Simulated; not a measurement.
Kinetic energies: the exact non-interacting value of the Kohn-Sham orbitals and orbital-free approximations, in hartree. Species: Ti4+ [Ar]; Ra [Rn] 7s2. Calculated with a radial shooting solver on a logarithmic mesh with Libxc functionals: non-relativistic Kohn-Sham, r2SCAN, spin-polarised, spherical densities, point nucleus; meta-GGA in the generalised Kohn-Sham scheme. Every spin shell is full or empty, so the densities are truly spherical. Functionals are evaluated on that one density, not self-consistently.

| functional | Ti4+ | Ra |
|---|---|---|
| exact | 845.275 | 23093.9 |
| Thomas-Fermi | 787.46 | 22065 |
| von Weizsacker | 468.44 | 7919.6 |
| TF + vW | 1255.9 | 29985 |
| TF + vW/9 | 839.50 | 22945 |
| revAPBEK | 849.15 | 23140 |
| Pearson | 833.53 | 22912 |
| LKT | 1075.0 | 26645 |
| PG1 | 1029.5 | 25860 |
| DePristo-Kress | 845.23 | 23053 |
| Ernzerhof | 843.92 | 22991 |

Run times: of two timed runs behind this, the shorter needed 0.18 s of wall time and the longer 0.46 s, on one thread (processor not recorded).
